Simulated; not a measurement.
Reaction (formal loss of a carbene): `C[CH2][Al]([CH3])[OH]` → `[CH2]` (triplet) + `[CH3][Al]([CH3])[OH]`

Isolated molecules relaxed with PBE0-D4/def2-TZVP; ΔE leaves out vibrations. CCSD(T)/CBS adds triple-zeta CCSD(T) − MP2 to the extrapolated MP2 energy (def2 sets, frozen cores). This one scheme is used for every species. DFT in def2-TZVPP. Triplets are unrestricted, without spin–orbit coupling. Each species was taken in one conformer, which may not be the lowest.

```json
{"level": "ωB97M-V", "ΔE (eV)": "4.34"}
{"level": "PBE", "ΔE (eV)": "4.32"}
{"level": "BLYP", "ΔE (eV)": "4.10"}
{"level": "RPA@PBE/def2-TZVPP", "ΔE (eV)": "4.16"}
```

Problem. What does CCSD(T)/CBS give? (An estimate is asked.)

Solution. The calculation gave: +4.32 eV. The listed levels differ from it by 0.02, 0.00, -0.22, -0.16 eV.

Largest T1 diagnostic among the species: 0.011.

The D4 term adds +0.11 eV with B3LYP and +0.06 eV with PBE0; it sums over pairs of atoms, weighted by their polarisabilities, and B3LYP, whose exchange is more repulsive, gets the larger term. From r2SCAN to r2SCAN0 (25 % exact exchange), in def2-TZVPP and without D4, ΔE moves by −0.04 eV. At CCSD(T), def2-SVP lies −0.14 eV from the extrapolated value and def2-TZVPP −0.11 eV.

B3LYP here is the variant with VWN-RPA as its local correlation; programs differ in this.

CCSD(T)/CBS has its own doubt, a few kJ/mol and more with outer-core shells, so smaller differences from it don't rank the levels.

Wall-clock times of runs on species here (3 to 14 atoms): PBE0-D4/def2-TZVPP single point (3 runs), 0.5 to 6.5 s each; B97M-V/def2-TZVPP single point (3 runs), 1.1 to 21 s each; PBE0-D4/def2-TZVP relaxation (3 runs), 2.4 s to 1.9 min each; PBE0-D4/def2-TZVP vibrational analysis (3 runs), 1.9 s to 4.7 min each. They ran on 2 to 4 threads of AMD EPYC 7R13 (where recorded). Some hosts were shared with other jobs. The program was a development build.
